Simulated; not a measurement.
Consider the formal exchange of groups at the Al–H bond: `[AlH2][SiH3]` + `C#C[SiH2]N` → `C#C[SiH2][AlH][SiH3]` + NH₃.

Calculated with an electronic-structure code (gas phase, PBE0-D4/def2-TZVP geometries, no zero-point term in ΔE). CCSD(T)/CBS is the MP2 limit (def2-TZVPP, def2-QZVPP) plus CCSD(T) − MP2 in def2-TZVPP, frozen cores. This one scheme is used for every species. DFT in def2-TZVPP. B3LYP here is the variant with VWN-RPA as its local correlation; programs differ in this. HSE06 is defined as in plane-wave codes. Each species was taken in one conformer, which may not be the lowest.

`[AlH2][SiH3]`:

Cartesian coordinates in Å:
```
Al -0.224 1.023 0.941
Si 0.191 -0.758 -0.699
H 0.968 1.844 1.596
H -1.717 1.368 1.362
H -0.369 -2.055 -0.218
H -0.486 -0.450 -1.993
H 1.637 -0.972 -0.988
```

`C#C[SiH2]N`:

Cartesian coordinates in Å:
```
C -1.040 -1.990 0.906
C -0.497 -1.138 0.246
Si 0.328 0.174 -0.741
N 0.570 1.660 0.074
H -1.519 -2.745 1.486
H -0.532 0.429 -1.921
H 1.653 -0.356 -1.139
H 1.257 1.717 0.809
H -0.221 2.249 0.280
```

`C#C[SiH2][AlH][SiH3]`:

```xyz
12

C    -0.551    1.655   -0.880
C    -0.322    0.696   -1.623
Si    0.504   -0.929   -1.888
Al    0.923    0.284    0.218
Si   -0.439   -0.509    2.083
H    -0.948    2.577   -0.508
H     1.374   -0.840   -3.084
H    -0.542   -1.967   -2.056
H     2.273    1.114    0.242
H    -0.866    0.591    2.999
H    -1.683   -1.158    1.575
H     0.276   -1.515    2.921
```

NH₃:

```xyz
4

N     0.223    0.099    0.141
H    -0.524    0.781    0.093
H     0.459   -0.150   -0.812
H    -0.158   -0.730    0.578
```

| level | ΔE (kJ/mol) | difference from CCSD(T)/CBS |
| --- | --- | --- |
| revPBE-D4 | -5.7 | -32.0 |
| BLYP-D4 | 22.9 | -3.4 |
| B3LYP-D4 | 29.1 | 2.8 |
| HSE06-D4 | 0.5 | -25.8 |
| BHLYP-D4 | 42.4 | 16.1 |
| r2SCAN | 5.2 | -21.1 |
| r2SCANh | 8.5 | -17.8 |
| RPA@PBE/def2-TZVPP | 26.5 | 0.2 |
| HF/def2-SVP | 84.9 | 58.6 |
| MP2/def2-SVP | 29.7 | 3.4 |
| CCSD/def2-SVP | 36.4 | 10.1 |
| SCS-MP2/def2-TZVPP | 42.7 | 16.4 |
| CCSD(T)/def2-TZVPP | 26.2 | -0.1 |
| MP2/def2-QZVPP | 28.7 | 2.4 |
| SCS-MP2/def2-QZVPP | 43.6 | 17.3 |
| MP2/CBS(def2) | 28.5 | 2.2 |
| CCSD(T)/CBS | 26.3 | 0 |

Largest T1 diagnostic among the species: 0.015.

From BLYP to BHLYP (50 % exact exchange), in def2-TZVPP and without D4, ΔE moves by +18.9 kJ/mol. Leaving LDA and LC-ωPBE aside and taking each functional with its dispersion term where it has one, the values, not all of them listed here, spread over 51.9 kJ/mol, from PBE-D4 to BHLYP-D4. LDA lies −13.6 kJ/mol from PBE without D4.

CCSD(T)/CBS has its own doubt, a few kJ/mol and more with outer-core shells, so smaller differences from it don't rank the levels.

Wall times of runs on species here (4 to 12 atoms): revPBE-D4/def2-TZVPP single point (4 runs), 0.56 to 2.9 s each; CCSD(T)/def2-SVP single point (4 runs), 0.51 to 3.3 s each; LC-wPBE/def2-TZVPP single point (4 runs), 0.75 to 3.7 s each; B3LYP-D4/def2-TZVPP single point (4 runs), 0.83 to 7 s each; MP2/def2-QZVPP single point (2 runs), 19 to 26 s each; PBE0-D4/def2-TZVP vibrational analysis (4 runs), 7.5 s to 2.8 min each. They ran on 2 to 4 threads of AMD EPYC 7R13 or Intel Xeon Platinum 8259CL (where recorded). Some hosts were shared, and the program was a development build.
